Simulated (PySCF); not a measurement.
PySCF input:

```python
from pyscf import gto, scf, dft

mol = gto.M(
    atom='''
    C     2.32392547   -0.13072028    0.28627980
    C     0.98496526   -0.32276563    0.21932476
    C     0.06429421    0.65095086   -0.23198067
    C    -1.33674077    0.49584399   -0.31884094
    C    -2.06812010   -0.60432030    0.00935337
    H     2.99016038   -0.90565843    0.63863426
    H     2.77196921    0.80948181   -0.01235026
    H     0.59193334   -1.28493173    0.53164738
    H     0.47594588    1.60623471   -0.53987106
    H    -1.88135917    1.35824258   -0.69077543
    H    -3.14333062   -0.60644307   -0.10015546
    H    -1.61526338   -1.51085775    0.38805268
    ''',
    basis='def2-tzvpd',
    charge=0,
    spin=1,
    verbose=4,
)

mf = dft.UKS(mol, xc='tpssh').density_fit(auxbasis='def2-universal-jkfit')
mf.grids.level = 3
mf.conv_tol = 1e-9
mf.max_cycle = 100
mf.max_memory = 1500
mf.kernel()
if not mf.converged:
    mf = mf.newton()
    mf.kernel(mf.make_rdm1())
for _ in range(2):
    mo, _, stable, _ = mf.stability(return_status=True)
    if stable:
        break
    mf.kernel(mf.make_rdm1(mo, mf.mo_occ))
mf.analyze()
```

Problem. What final total energy does it print?

Solution. -194.75917 Eh (TPSSh/def2-TZVPD).

It need not be the lowest isomer of its formula.
